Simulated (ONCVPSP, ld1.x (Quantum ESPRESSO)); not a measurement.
Hardness and transferability of assorted potentials

Generated with ld1.x 7.5 (TM, RRKJ, ultrasoft, PAW), atompaw 4.2 or ONCVPSP 4.0.1. The cutoff is in Ry: for ld1.x and atompaw files where the sum of valence levels is converged to 10 mRy in a Bessel basis, for ONCV files where the hardest occupied wave has 1 mHa per electron of residual kinetic energy. The error is the largest all-electron minus pseudo excitation energy over each file’s own four to seven test configurations (ionisations up to +4, promotions, holes and added fractions of an electron), all of which were solved. The labels leave out finer settings (local radius, basis sizes, second energies), which also bear on the numbers. Spin-polarised tests are not counted. The rows are a selection from randomly drawn settings: files with unsolved tests, undetermined cutoffs or missed reference levels are left out.

A true bound ghost makes a file unfit for plane-wave use even where its test errors are small: the radial tests pick states by their node count and pass the ghost by.

```tsv
element	potential	cutoff (Ry)	largest error (meV)	bound ghosts
F	ONCV, PBEsol, scalar-relativistic, rc 0.80/1.15/1.15 (spd), local smoothed, core correction yes, reference 2s2 2p4.5, qcut 7.4/14.8/8, projectors 2/2/2	306	+637	none
Nb	ONCV, PBE, scalar-relativistic, rc 1.90/2.10/2.25 (spd), local smoothed, core correction yes, reference 4s2 4p6 4d3 5s2, qcut 9/8/7.1, projectors 2/3/3	37	-6.6	none
Sn	TM, PBEsol, scalar-relativistic, rc 1.90/2.65/1.40 (spd), local s, core correction yes, reference 4d10 5s2 5p1	90	-412	none
Tb	ONCV, LDA (Perdew-Wang 92), scalar-relativistic, rc 2.55/1.75/2.95/2.90 (spdf), local smoothed, core correction yes, reference 5s2 5p6 5d1 6s1, qcut 4.7/5.1/4.3/3.9, projectors 2/2/2/2	29	-12	none
Hf	ONCV, PBE, scalar-relativistic, rc 2.10/1.80/2.15 (spd), local smoothed, core correction yes, reference 5s2 5p6 5d2 6s1.75, qcut 5.1/7.6/4.1, projectors 2/2/1	44	-887	none
Re	ONCV, PBE, scalar-relativistic, rc 2.20/1.40/2.92 (spd), local smoothed, core correction yes, reference 5s2 5p6 5d5 6s2, qcut 7.8/6.4/6.2, projectors 2/2/2	40	-30	none
Ac	ONCV, PBE, non-relativistic, rc 3.35/2.15/4.00/3.65 (spdf), local smoothed, core correction yes, reference 6s2 6p6 6d2 7s1, qcut 3.5/3.9/4.4/3.3, projectors 3/2/1/1	29	-9.0	none
```

Question: Fill in the row for Re: ONCV, PBE, scalar-relativistic, rc 2.15/1.75/2.75/2.15 (spdf), local smoothed, core correction yes, reference 5p6 5d5 6s1, qcut 2.7/8.3/5.6/5, projectors 2/2/1/2.

Answer: cutoff 78 Ry, largest error +14 meV, bound ghosts: s.

Question: Fill in the row for Cf: ONCV, PBEsol, scalar-relativistic, rc 2.10/2.45/1.35/1.05 (spdf), local smoothed, core correction yes, reference 5d10 5f10 6s2 6p6 7s2, qcut 5.3/4.9/11.3/11.3, projectors 2/3/2/2.

Answer: cutoff 199 Ry, largest error +85 meV, bound ghosts: none.

Question: Fill in the row for Al: ONCV, LDA (Perdew-Wang 92), scalar-relativistic, rc 2.20/2.65/2.15 (spd), local smoothed, core correction yes, reference 3s2 3p1, qcut 3.4/2.8/4.5, projectors 1/3/1.

Answer: cutoff 10 Ry, largest error +21 meV, bound ghosts: none.

Timing: 10 timed runs behind this needed 1.9 to 7.9 s of wall time each (median 4.4 s), on one thread (processor not recorded).
